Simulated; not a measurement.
Program: an electronic-structure code.

The input (input.yaml):

```yaml
crystal:
  periodic: [false, false, false]
  atoms:
    - { symbol: B, position_ang: [0.027963, -0.010358, 0.105795] }
    - { symbol: H, position_ang: [0.032949, 0.5914, 1.158894] }
    - { symbol: F, position_ang: [1.125828, 0.049901, -0.667872] }
    - { symbol: Cl, position_ang: [-1.552371, 0.098174, -0.836677] }
    - { symbol: O, position_ang: [-0.008198, -1.624326, 0.609134] }
    - { symbol: H, position_ang: [-0.605986, -2.066174, -0.019137] }
    - { symbol: H, position_ang: [-0.445485, -1.660517, 1.472362] }
basis:
  gaussian: { orbitals: def2-SVP }
hamiltonian:
  xc: pbe0
neb:
  order_check: false
  images: 7
  f_tol: 0.05
  max_iterations: 8
  final_atoms:
    - { symbol: B, position_ang: [-0.00756744, -0.40104611, -0.98848443] }
    - { symbol: H, position_ang: [-0.21437415, -0.65704127, 3.28075768] }
    - { symbol: F, position_ang: [1.1187716, 0.20170313, -1.30404425] }
    - { symbol: Cl, position_ang: [-1.47693699, 0.02804382, -1.87172945] }
    - { symbol: O, position_ang: [0.0002385, -1.32037524, -0.01062618] }
    - { symbol: H, position_ang: [-0.8639041, -1.71193324, 0.15361403] }
    - { symbol: H, position_ang: [0.01847258, -0.7612511, 2.5630116] }
  initial_path: idpp
  relax_end_points: true
```

Command:

```bash
$ dft run input.yaml --threads 2 --pin off --max-ram 3072MiB --backend cpu --events-out ev --progress --plain --runs-dir out
```

Problem. What does the program answer?

Solution. The input was rejected before any iteration.

```
Error: invalid value for `basis.gaussian`: such a run doesn't read neb.relax_end_points; remove what it names
```

Timing: the PBE0/def2-SVP path search behind this (7 atoms in its input) lasted 0.03 s of wall time on 2 threads of Arm Neoverse V1. The host was shared, and the program was a development build.
